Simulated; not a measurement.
`BOC(N)S` and `NC(S)C=O` differ in one atom or group.

PBE0-D4/def2-TZVP geometries, multiplicity 1. Each molecule was computed in one conformer, which needn't be the lowest.

```csv
property,`BOC(N)S`
LUMO energy (B3LYP/def2-TZVPP) / eV,-0.98
size of the dipole moment (B3LYP/def2-TZVPP) / D,1.27
LUMO energy (PBE/def2-TZVPP) / eV,-1.71
HOMO energy (PBE/def2-TZVPP) / eV,-6.00
LUMO energy (ωB97M-V/def2-TZVPP) / eV,1.11
HOMO–LUMO gap (ωB97M-V/def2-TZVPP) / eV,10.61
```

Problem. Give the same properties after the change, and the shifts. (Estimate.)

Solution. The calculation gave: 
```json
{"property": "LUMO energy (B3LYP/def2-TZVPP) / eV", "`NC(S)C=O`": "-1.55", "shift": "-0.57"}
{"property": "size of the dipole moment (B3LYP/def2-TZVPP) / D", "`NC(S)C=O`": "1.76", "shift": "0.49"}
{"property": "LUMO energy (PBE/def2-TZVPP) / eV", "`NC(S)C=O`": "-2.42", "shift": "-0.71"}
{"property": "HOMO energy (PBE/def2-TZVPP) / eV", "`NC(S)C=O`": "-5.81", "shift": "0.19"}
{"property": "LUMO energy (ωB97M-V/def2-TZVPP) / eV", "`NC(S)C=O`": "0.98", "shift": "-0.13"}
{"property": "HOMO–LUMO gap (ωB97M-V/def2-TZVPP) / eV", "`NC(S)C=O`": "10.51", "shift": "-0.10"}
```

Dipoles are sizes alone; their direction can turn.

B3LYP here is the variant with VWN-RPA as its local correlation; programs differ in this.

Positive LUMOs are unbound, so they and the gaps depend on the basis.

Wall times of runs on species here (10 to 11 atoms): PBE0-D4/def2-TZVPP single point (2 runs), 2.1 to 2.9 s each; wB97M-V/def2-TZVPP single point (2 runs), 6.5 to 11 s each; PBE0-D4/def2-TZVP relaxation (2 runs), 23 to 41 s each. They ran on 4 threads of AMD EPYC 7B13 or Arm Neoverse V1. The hosts were shared, and the program was a development build.
